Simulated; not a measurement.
These are the eigenvalues of the occupied orbitals of an atom or ion with whole-number occupations (hartree). Calculated with a radial shooting solver on a logarithmic mesh with Libxc functionals: scalar-relativistic Kohn-Sham, PBEsol, spin-polarised, spherical densities, finite nucleus; Fermi nuclear charge, rms radius of each element as measured or else 0.836 A^(1/3) + 0.57 fm.

| orbital | eigenvalue |
|---|---|
| 1s down | -6722.331 |
| 1s up | -6722.330 |
| 2s up | -1357.855 |
| 2s down | -1357.847 |
| 2p up | -1034.387 |
| 2p down | -1034.380 |
| 3s up | -363.4940 |
| 3s down | -363.4908 |
| 3p up | -276.9508 |
| 3p down | -276.9475 |
| 3d up | -222.2524 |
| 3d down | -222.2469 |
| 4s up | -104.1155 |
| 4s down | -104.1091 |
| 4p up | -76.08687 |
| 4p down | -76.08105 |
| 4d up | -55.26734 |
| 4d down | -55.26047 |
| 4f up | -35.63235 |
| 4f down | -35.62578 |
| 5s up | -27.98917 |
| 5s down | -27.97449 |
| 5p up | -18.70617 |
| 5p down | -18.69311 |
| 5d up | -11.19927 |
| 5d down | -11.18589 |
| 6s up | -6.62301 |
| 6s down | -6.56242 |
| 5f up | -4.32340 |
| 5f down | -4.29571 |
| 6p up | -4.19670 |
| 6p down | -4.08493 |
| 6d up | -2.31210 |

Which element is it, and in what charge state? The configuration may be excited. Open shells, if any, are filled with parallel spins first.

Answer. Z = 110, darmstadtium, charge +5: Ds5+ in [Rn] 5f14 6d5. The list shows which subshells hold electrons but not how many an open one holds; the 1s level, -6722.3 hartree, gives Z - s = 116.0 by -(Z - s)^2/2, which with screening and relativity narrows Z to a few neighbours, and the depths of the outer levels then fix element, charge and occupations together.

Cost: the run behind this needed 0.48 s of wall time on one thread (processor not recorded).
